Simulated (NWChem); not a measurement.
```csv
,SMILES,formula,geometry optimised at
A,C=CI,C2H3I,PBE0/def2-SVP
B,ClC(C)C,C3H7Cl,PBE0/def2-SVP
C,O=BB=O,B2O2,PBE0/def2-SVP
D,CC(C)[SiH3],C3H10Si,PBE0/def2-SVP
```

**Question.** Rank by dipole moment, lowest first, as NWChem gives it at B3LYP/def2-SVP; def2 core potentials past Kr. Flexible species stand in one conformer each, which need not be the lowest.

**Answer.** C (0.00 D), D (0.84 D), A (1.14 D), B (1.93 D)
